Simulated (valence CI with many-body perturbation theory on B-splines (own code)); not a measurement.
Isoelectronic trend, 49 electrons, Rn37+ to Lr54+

Method: valence CI with perturbative core correlation (CI+MBPT): three valence electrons over a frozen Dirac-Fock core [Kr] 4d10, radial functions for each j: 8 s, 8 p, 9 d, 9 f, 6 g, 3 h, 2 i, with the one-electron correlation potential Σ1, the two-electron term Σ2, the three-electron term Σ3, Breit, model QED; selected CI, second order for the rest, scaled by the run's own slope (own B-spline code, finite nucleus). Basis and details of the method differ along the sequence, and some ions are missing.

Excitation energies in eV above the lowest level of each ion. Labels name the leading LS component, so a column can jump where levels mix; a blank means that no level of the computed list carries the label, and where several do, the lowest of them is shown. The ionisation energies from NIST are mostly theoretical or semi-empirical. By estimate, terms of the open shell hold to 2 to 4 % up to charges of about 25 and to about 1 % beyond; near the neutral end and where shells cross, configurations can be misplaced by 0.1 to 0.6 eV.

```csv
Ion,Lowest level,IE (eV),"IE, NIST (eV)",4f3 4G°_5/2,4f3 2G°_9/2,4f3 2D°_3/2,4f3 4S°_3/2,4f3 2G°_7/2,4f3 4D°_1/2,4f3 4D°_5/2
Rn37+,4f3 4I°_9/2,1577.2,1590 ± 70,9.784,11.63,24.21,13.87,14.03,18.76,19.10
Fr38+,4f3 4I°_9/2,1654.7,1670 ± 90,10.07,12.36,25.71,14.69,14.85,19.68,20.00
Ra39+,4f3 4I°_9/2,1733.9,1750 ± 90,10.35,13.13,27.31,15.54,15.71,20.65,20.94
Ac40+,4f3 4I°_9/2,1814.8,1820 ± 90,10.64,13.94,28.98,16.44,16.60,21.66,21.91
Th41+,4f3 4I°_9/2,1897.5,1910 ± 100,10.92,14.79,6.783,17.38,17.54,22.71,22.94
Pa42+,4f3 4I°_9/2,1982,1980 ± 100,11.20,15.69,6.934,18.37,18.53,23.80,24.00
Cm47+,4f3 4I°_9/2,2430.1,2410 ± 120,12.58,20.90,7.696,24.01,24.15,29.97,30.07
Bk48+,4f3 4I°_9/2,2525,2490 ± 120,12.86,22.09,7.850,25.29,25.43,31.36,31.44
Cf49+,4f3 4I°_9/2,2621.6,2580 ± 120,13.13,23.34,8.004,26.63,26.76,32.80,32.86
Es50+,4f3 4I°_9/2,2719.9,2680 ± 140,13.41,24.64,8.159,28.02,28.15,34.30,34.35
Fm51+,4f3 4I°_9/2,2819.9,2760 ± 140,13.68,26.01,8.314,29.47,29.59,35.85,35.89
Md52+,4f3 4I°_9/2,2921.7,2860 ± 150,13.96,27.43,8.469,30.98,31.10,37.47,37.49
No53+,4f3 4I°_9/2,3025.3,2950 ± 150,14.23,28.91,8.625,32.55,32.66,39.14,39.15
Lr54+,4f3 4I°_9/2,3130.5,3060 ± 150,14.51,30.45,8.782,34.19,34.28,40.88,40.87
```

Question: Does the computed ground configuration or its J change in this range?

Answer: No, it stays 4f3 with J = 9/2; its leading component is 69 % 4I° at the start and 57 % 4I° at the end, where the leading jj configuration holds 98 %.

Shares of the ionisation energy in eV, for some of the ions:

```tsv
Ion	Σ1	Σ2	Σ3	Breit	QED
Rn37+	3.89	6.96	0.0418	-0.386	0.123
Ra39+	3.92	7.08	0.0433	-0.473	0.137
Th41+	3.95	7.19	0.0448	-0.569	0.153
Cm47+	4.02	7.47	0.0482	-0.917	0.207
Cf49+	4.04	7.55	0.0491	-1.05	0.227
Fm51+	4.06	7.62	0.0499	-1.20	0.249
No53+	4.07	7.69	0.0506	-1.36	0.271
```

Timing: 14 timed runs behind this needed 76 s to 2.2 min of wall time each (median 94 s), on one thread of various AMD EPYC, Arm Neoverse and Intel Xeon processors. The hosts were shared, so the times are rough.
